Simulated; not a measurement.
Results at the PBE0-D4/def2-TZVP geometry: HOMO energy (ωB97M-V/def2-TZVPP) -9.87 eV; size of the dipole moment (ωB97M-V/def2-TZVPP) 2.02 D; LUMO energy (ωB97M-V/def2-TZVPP) 2.05 eV.

Each molecule was computed in one conformer, which needn't be the lowest.

(1) Which molecule gave them?
A. `B/C=C(/O)F`
B. `C/[C]([GeH3])=C\F`
C. `C=C[SiH2][AlH2]`
D. `C=[C](F)[GeH2][CH3]`

## Answers

(1) D. The others give `C/[C]([GeH3])=C\F`: -9.58, 0.83, 2.30; `C=C[SiH2][AlH2]`: -9.07, 0.57, -0.37; `B/C=C(/O)F`: -9.78, 3.03, 0.51.

Wall times of runs on species here: PBE0-D4/def2-TZVP vibrational analysis (2 runs), 3.4 to 5.3 min each. They ran on 2 threads of Arm Neoverse V1 or Intel Xeon at 2.5 GHz. Shared hosts; development build.
